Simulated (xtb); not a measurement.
CBrF$_{2}$, charge +1, singlet, at a GFN2-xTB geometry (a state made from the parent by changing its charge); GFN2-xTB run with xtb.

xtb was given this input:
```
$ xtb mol.xyz --gfn 2 --chrg 1 --hess --json

# file mol.xyz
4

F     -1.55699791    -1.01206517     0.07374414
C     -0.85015423     0.02709998     0.00640006
F     -1.49079797     1.10534875    -0.09839782
Br     0.92945966    -0.02863292     0.00524237
```

Output, abridged:

```
   ID    Z sym.   atoms
    1    9 F      1, 3
    2    6 C      2
    3   35 Br     4

           -------------------------------------------------
          |                Calculation Setup                |
           -------------------------------------------------

           -------------------------------------------------
          |                 G F N 2 - x T B                 |
           -------------------------------------------------

          ...................................................
          :                      SETUP                      :
          :.................................................:
          :  # basis functions                  22          :
          :  # atomic orbitals                  21          :
          :  # shells                            9          :
          :  # electrons                        24          :
          :  max. iterations                   250          :
          :  Hamiltonian                  GFN2-xTB          :
          :  restarted?                      false          :
          :  GBSA solvation                  false          :
          :  PC potential                    false          :
          :  electronic temp.          300.0000000     K    :
          :  accuracy                    1.0000000          :
          :  -> integral cutoff          0.2500000E+02      :
          :  -> integral neglect         0.1000000E-07      :
          :  -> SCF convergence          0.1000000E-05 Eh   :
          :  -> wf. convergence          0.1000000E-03 e    :
          :  Broyden damping             0.4000000          :
          :  net charge                          1          :
          :  unpaired electrons                  0          :
          ...................................................

 iter      E             dE          RMSdq      gap      omega  full diag
   1    -14.9999766 -0.150000E+02  0.817E+00    5.50       0.0  T
   2    -15.0719796 -0.720030E-01  0.796E+00    2.10       1.0  T
   3    -15.1410094 -0.690298E-01  0.342E+00    2.97       1.0  T
   4    -15.1377527  0.325668E-02  0.206E+00    2.40       1.0  T
   5    -15.1412888 -0.353609E-02  0.960E-01    2.53       1.0  T
   6    -15.1422512 -0.962408E-03  0.185E-01    2.69       1.0  T
   7    -15.1422898 -0.386383E-04  0.361E-02    2.66       1.4  T
   8    -15.1422900 -0.141598E-06  0.179E-02    2.67       2.8  T
   9    -15.1422898  0.204400E-06  0.196E-02    2.66       2.5  T
  10    -15.1422902 -0.382984E-06  0.576E-03    2.66       8.7  T
  11    -15.1422902 -0.322292E-07  0.631E-04    2.66      79.3  T
  12    -15.1422902 -0.225896E-09  0.650E-05    2.66     768.8  T

   *** convergence criteria satisfied after 12 iterations ***

         :::::::::::::::::::::::::::::::::::::::::::::::::::::
         ::                     SUMMARY                     ::
         :::::::::::::::::::::::::::::::::::::::::::::::::::::
         :: total energy             -15.083619733996 Eh    ::
         :: gradient norm              0.003043829231 Eh/a0 ::
         :: HOMO-LUMO gap              2.663849436468 eV    ::
         ::.................................................::
         :: SCC energy               -15.142290158618 Eh    ::
         :: -> isotropic ES            0.175300070358 Eh    ::
         :: -> anisotropic ES          0.010382930526 Eh    ::
         :: -> anisotropic XC         -0.007872729856 Eh    ::
         :: -> dispersion             -0.001527794902 Eh    ::
         :: repulsion energy           0.058670424622 Eh    ::
         :: add. restraining           0.000000000000 Eh    ::
         :: total charge               1.000000000000 e     ::
         :::::::::::::::::::::::::::::::::::::::::::::::::::::

           -------------------------------------------------
          |                Numerical Hessian                |
           -------------------------------------------------
step length          :   0.00500
[...]
 IR intensities (km·mol⁻¹)
   1:  5.49   2:  4.59   3:  2.40   4:  7.17   5:  1.13   6:  2.80   7:  7.82   8: 30.01
   9: 53.61  10:  6.82  11:344.35  12:310.79
 Raman intensities (Ä⁴*amu⁻¹)
   1:  0.00   2:  0.00   3:  0.00   4:  0.00   5:  0.00   6:  0.00   7:  0.00   8:  0.00
   9:  0.00  10:  0.00  11:  0.00  12:  0.00
 output can be read by thermo (or use thermo option).
Molecule has the following symmetry elements: (C2) 2*(sigma)
It seems to be the C2v point group
 writing <g98.out> molden fake output.
 recommended (thermochemical) frequency scaling factor: 1.0
           -------------------------------------------------
          |             Thermodynamic Functions             |
           -------------------------------------------------

c2v symmetry found (for desy threshold:  0.10E+00) used in thermo

          ...................................................
          :                      SETUP                      :
          :.................................................:
          :  # frequencies                           6      :
          :  # imaginary freq.                       0      :
          :  linear?                             false      :
          :  only rotor calc.                    false      :
          :  symmetry                              c2v      :
          :  rotational number                       2      :
          :  scaling factor                  1.0000000      :
          :  rotor cutoff                   50.0000000 cm⁻¹ :
          :  imag. cutoff                  -20.0000000 cm⁻¹ :
          :.................................................:

    mode    ω/cm⁻¹     T·S(HO)/kcal·mol⁻¹    T·S(FR)/kcal·mol⁻¹   T·S(vib)
   ------------------------------------------------------------------------
   ------------------------------------------------------------------------

   temp. (K)  partition function   enthalpy   heat capacity  entropy
                                   cal/mol     cal/K/mol   cal/K/mol   J/K/mol
 298.15  VIB   1.75                  688.748      5.540      3.419
         ROT  0.466E+05              888.752      2.981     24.341
         INT  0.813E+05             1577.500      8.521     27.760
         TR   0.143E+28             1481.254      4.968     40.480
         TOT                        3058.7541    13.4889    68.2392   285.5130

       T/K    H(0)-H(T)+PV         H(T)/Eh          T*S/Eh         G(T)/Eh
   ------------------------------------------------------------------------
    298.15    0.487443E-02    0.153276E-01    0.324227E-01   -0.170951E-01
   ------------------------------------------------------------------------

         :::::::::::::::::::::::::::::::::::::::::::::::::::::
         ::                  THERMODYNAMIC                  ::
         :::::::::::::::::::::::::::::::::::::::::::::::::::::
         :: total free energy         -15.100714804129 Eh   ::
         ::.................................................::
         :: total energy              -15.083619734000 Eh   ::
         :: zero point energy           0.010453159320 Eh   ::
         :: G(RRHO) w/o ZPVE           -0.027548229449 Eh   ::
         :: G(RRHO) contrib.           -0.017095070129 Eh   ::
         :::::::::::::::::::::::::::::::::::::::::::::::::::::

           -------------------------------------------------
          | TOTAL ENERGY              -15.083619734000 Eh   |
          | TOTAL ENTHALPY            -15.068292139729 Eh   |
          | TOTAL FREE ENERGY         -15.100714804129 Eh   |
          | GRADIENT NORM               0.003043828342 Eh/α |
          | HOMO-LUMO GAP               2.663860987306 eV   |
           -------------------------------------------------
########################################################################
[WARNING] Runtime exception occurred
-1- hessian_numhess: Hessian on incompletely optimized geometry!
########################################################################

normal termination of xtb
```
